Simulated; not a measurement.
Sg, configuration [Rn] 5f14 6d5 7s1 (not the ground configuration). All-electron calculation, scalar-relativistic Kohn-Sham, PBE, spin-polarised, spherical densities, point nucleus; open shells are filled with parallel spins first (spin-orbit coupling, left out, can overturn this in heavy ions). Program: a radial shooting solver on a logarithmic mesh with Libxc functionals.

Normalised radial functions P(r) = r R(r), r in bohr:

```
   r/bohr * 6p down (the largest magnitude, 0.955, reaches the edge; | marks zero)
0.0007769                             *
 0.001286                             *
 0.002112                             *
 0.003496                             |*
  0.00574                             | *
 0.009502                             |  *
   0.0156                             |    *
  0.02583                             |     *
  0.04242                             | *
  0.07021                       *     |
   0.1153                        *    |
   0.1909                             |        *
   0.3134                             *
   0.5188               *             |
    0.852                             |               *
     1.41                             |                          *
    2.316                             |        *
    3.834                             |*
    6.295                             *
    10.42                             *
    17.11                             *
```

6p down: eigenvalue -37.580 eV, 4 radial nodes at r = 0.0490, 0.139, 0.313, 0.682 bohr, <r> = 1.37 bohr, 90 % of the charge inside 1.97 bohr.

The calculation behind this needed 0.56 s of wall time on one thread (processor not recorded).
